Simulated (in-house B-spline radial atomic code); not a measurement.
Configurations of the fermium ion Fm⁸⁺, with energies counted from [Rn] 5f6. Level of theory: Dirac-Hartree-Fock, average of configuration, Fermi nucleus of rms radius 5.88517 fm; calculated with a radial B-spline atomic code at the basis-set limit. Energies include first-order Breit, QED and recoil terms.

Occupations are held fixed; configurations that lie above the ionisation limit could autoionise.

```
                 configuration  E - E(ref) (eV)  highest orbital  its <r> (bohr)
    [Xe] 4f14 5d10 5f7 6s2 6p5           8.2953            6p3/2           1.418
[Xe] 4f14 5d10 5f6 6s2 6p5 6d1           44.851            6d5/2           1.715
                  [Rn] 5f5 8s1           86.357            8s1/2           3.646
                  [Rn] 5f5 5g1           90.369            5g7/2           2.524
[Xe] 4f14 5d10 5f6 6s2 6p5 8d1            106.2            8d5/2           4.885
                 [Rn] 5f5 10p1           115.17           10p3/2           8.242
 [Xe] 4f14 5d9 5f6 6s2 6p6 8s1           233.48            8s1/2           3.641
 [Xe] 4f14 5d9 5f6 6s2 6p6 6g1           251.14            6g7/2           4.067
[Xe] 4f14 5d9 5f6 6s2 6p6 10s1           260.01           10s1/2           7.434
```

Order these further configurations by energy, lowest first.
A. [Xe] 4f14 5d10 5f6 6s2 6p5 9s1
B. [Xe] 4f14 5d9 5f6 5g1 6s2 6p6
C. [Xe] 4f14 5d10 5f6 6s2 6p5 7g1
D. [Xe] 4f14 5d9 5f6 6s2 6p6 9p1
E. [Xe] 4f14 5d10 5f6 6s2 6p5 6g1

A (107.9 eV), E (108.93 eV), C (117.71 eV), B (237.43 eV), D (254.09 eV).

How far above the reference does [Xe] 4f14 5d10 5f6 6s2 6p5 10d1 lie?

122.95 eV; its least bound orbital is 10d5/2 with <r> = 9.293 bohr.

How far above the reference does [Xe] 4f14 5d9 5f6 6s2 6p6 8p1 lie?

240.17 eV; its least bound orbital is 8p3/2 with <r> = 4.178 bohr.

How far above the reference does [Rn] 5f5 7s1 lie?

52.056 eV; its least bound orbital is 7s1/2 with <r> = 2.22 bohr.

Timing: 20 timed runs behind this took 1.6 to 2.3 s of wall time each (median 1.9 s), on one thread (processor not recorded).
